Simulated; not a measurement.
The numbers below are computed, except where a source is named.
Task: These are the eigenvalues of the occupied orbitals of an atom or ion with whole-number occupations (eV). Code: a radial shooting solver on a logarithmic mesh with Libxc functionals. Model: scalar-relativistic Kohn-Sham, PBE, spin-polarised, spherical densities, finite nucleus; Fermi nuclear charge, rms radius of each element as measured or else 0.836 A^(1/3) + 0.57 fm.

1s down: -212198.6
1s up: -212198.6
2s up: -44165.63
2s down: -44165.23
2p up: -32317.77
2p down: -32317.37
3s up: -12096.73
3s down: -12096.24
3p up: -8952.625
3p down: -8952.080
3d up: -7187.502
3d down: -7186.896
4s up: -3668.171
4s down: -3667.598
4p up: -2652.320
4p down: -2651.853
4d up: -1981.881
4d down: -1981.329
4f up: -1378.995
4f down: -1378.338
5s up: -1136.670
5s down: -1135.101
5p up: -794.2976
5p down: -792.6454
5d up: -545.2672
5d down: -543.5759
6s up: -379.2472
6s down: -376.0964
5f up: -319.1466
5f down: -317.1246
6p up: -276.6042
6p down: -271.8334
6d up: -198.1009

Which element is it, and in what charge state? The configuration may be excited. Open shells, if any, are filled with parallel spins first.

Result: Z = 116, livermorium, charge +12: Lv12+ in [Rn] 5f13 6d5. The list shows which subshells hold electrons but not how many an open one holds; the 1s level, -7798.2 hartree, gives Z - s = 124.9 by -(Z - s)^2/2, which with screening and relativity narrows Z to a few neighbours, and the depths of the outer levels then fix element, charge and occupations together.

Run time: the run behind this needed 0.29 s of wall time on one thread (processor not recorded).
